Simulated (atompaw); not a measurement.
**Building the PAW (atompaw) potential for Bk (LDA (PW92), non-relativistic).**

```
Element                 : berkelium (Bk)
Generator               : atompaw 4.2.0.5
Type                    : PAW
Functional              : LDA (PW92)
Relativity              : non-relativistic
Frozen core             : [Xe] 4f14 5d10
Valence charge          : 19
Reference configuration : 5f9 6s2 6p6 6d1 7s1 7p0
Partial waves           : 6s (bound): rc 2.85 bohr; 7s (bound): rc 2.90 bohr; 6p (bound): rc 2.90 bohr; 7p (bound, empty): rc 3.00 bohr; 6d (bound): rc 3.00 bohr; 6d channel at 1.1 Ry: rc 3.00 bohr; 5f (bound): rc 1.65 bohr; 5f channel at 3 Ry: rc 1.65 bohr
Local potential         : bessel scheme, radius 2.85 bohr
Core correction         : smooth core density matched at 2.80 bohr
Augmentation charge     : sinc compensation charge, radius 2.45 bohr; PAW radius 3.00 bohr; waves and projectors: custom polynom2 7 10 vanderbiltortho
```

All-electron outer shells of the reference configuration (LDA (PW92), non-relativistic, ld1.x):

| shell | level (eV) | outermost node (bohr) | outermost maximum (bohr) |
| --- | --- | --- | --- |
| 5p | -223.39 | 0.40 | 0.68 |
| 5d | -124.16 | 0.40 | 0.72 |
| 6s | -35.69 | 0.81 | 1.42 |
| 6p | -20.64 | 0.85 | 1.57 |
| 5f | -9.62 | 0.39 | 0.86 |
| 7s | -2.85 | 1.91 | 4.11 |
| 6d | -1.66 | 0.97 | 2.31 |
| 7p | -1.07 | 2.24 | 5.54 |

Does the generator finish with these settings?

Yes, a potential is produced.

Estimate the cutoffs (Ry, on a coarse ladder) from which the occupation-weighted sum of valence levels, in a spherical-Bessel basis at the reference potential, stays within 10 and 1 mRy of its value at 400 Ry.

300 Ry and over 300 Ry.

What does a ghost test show?

No extra level below or beside the all-electron valence levels (s, p, d, f tested). The logarithmic derivative shows an extra or strongly shifted pseudo pole above the reference energy (p near 1.87 Ry).

Is the overlap operator S = 1 + Σ q|β⟩⟨β| positive definite (Bessel basis up to 400 Ry)?

Yes: its lowest eigenvalue is 0.72 (s channel).

Which valence shell sets the plane-wave cutoff?

5f: its level needs 300 Ry to come within 1 mRy, against 30 Ry for 6p.

The atompaw run behind this needed 1.1 s on one thread (processor not recorded).
